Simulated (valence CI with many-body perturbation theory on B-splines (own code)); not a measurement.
Values are calculated unless marked as measured or tabulated.
**From CI to CI+MBPT in Ra⁷⁴⁺**

Method: valence CI with perturbative core correlation (CI+MBPT): four valence electrons over a frozen Dirac-Fock core [Ne], a basis of 11 s, 11 p, 9 d, 7 f, 5 g, 2 h, 1 i functions for each j, with the one-electron correlation potential Σ1, the two-electron term Σ2, the three-electron term Σ3, Breit, model QED; selected CI, second order for the rest (own B-spline code, finite nucleus).

The last digits are not significant, and no measured levels were compared; by estimate large intervals hold to a few tenths of a per cent, small ones and those within an open d or f shell to about a per cent.

Each rung adds one term. CI alone is the Dirac-Coulomb CI over the frozen core; QED comes last and gives the full result, which names the levels. Energies are above (3s^2 3p1/2^2) J=0 on the same rung, in eV.

Levels are named by their leading jj configuration (3d3/2^4 stands for four electrons in 3d with j = 3/2), which in mixed levels can hold well under half, so a name can repeat and another be missing. Letters in brackets count levels of one name in rising energy.

```
                     Level  CI alone    + Σ1    + Σ2    + Σ3  + Breit    Full
    (3s^2 3p1/2 3p3/2) J=1     830.1   830.4   830.6   830.6    820.9   821.5
    (3s^2 3p1/2 3p3/2) J=2     842.1   842.4   842.6   842.6    832.0   832.5
    (3s 3p1/2^2 3p3/2) J=2    1058.2  1058.2  1058.3  1058.4   1055.6  1047.8
    (3s 3p1/2^2 3p3/2) J=1    1089.3  1089.3  1089.2  1089.2   1085.2  1078.8
    (3s^2 3p1/2 3d3/2) J=2    1108.9  1108.9  1108.8  1108.8   1097.1  1095.6
    (3s^2 3p1/2 3d3/2) J=1    1168.4  1168.4  1167.6  1167.4   1158.7  1155.6
    (3s^2 3p1/2 3d5/2) J=2    1317.9  1318.2  1317.8  1317.7   1303.0  1301.9
    (3s^2 3p1/2 3d5/2) J=3    1321.8  1322.0  1321.8  1321.6   1305.4  1304.4
    (3s 3p1/2^2 3d3/2) J=1    1340.9  1340.6  1340.4  1340.3   1337.7  1327.7
    (3s 3p1/2^2 3d3/2) J=2    1351.2  1350.9  1350.7  1350.6   1347.2  1337.3
    (3s 3p1/2^2 3d5/2) J=3    1546.2  1546.1  1545.7  1545.6   1537.7  1528.2
    (3s 3p1/2^2 3d5/2) J=2    1563.4  1563.3  1562.8  1562.7   1555.4  1545.9
        (3s^2 3p3/2^2) J=2    1681.0  1681.7  1682.1  1682.1   1662.5  1663.5
        (3s^2 3p3/2^2) J=0    1705.3  1706.0  1706.3  1706.3   1687.7  1688.7
(3s 3p1/2 3p3/2^2) J=2 [a]    1873.7  1874.0  1874.5  1874.6   1862.4  1855.3
    (3s 3p1/2 3p3/2^2) J=3    1900.0  1900.3  1900.6  1900.7   1886.8  1879.7
    (3s 3p1/2 3p3/2^2) J=0    1909.4  1909.7  1910.2  1910.2   1897.9  1891.7
(3s 3p1/2 3p3/2^2) J=2 [b]    1928.7  1929.0  1929.1  1929.1   1913.8  1908.6
(3s 3p1/2 3p3/2^2) J=1 [a]    1930.4  1930.8  1930.9  1930.9   1917.1  1911.2
```

(1) How does the ionisation energy move along the ladder, and which term matters most?

Answers

(1) CI alone 10207, + Σ1 10208, + Σ2 10209, + Σ3 10208, + Breit 10189, + QED 10188 eV. The largest step is Breit, -20 eV. NIST lists 10190 ± 90 eV (theoretical).

Timing: the run behind this took 3 min (wall time) on one thread of Arm Neoverse V2. The host was shared, so the time is rough.
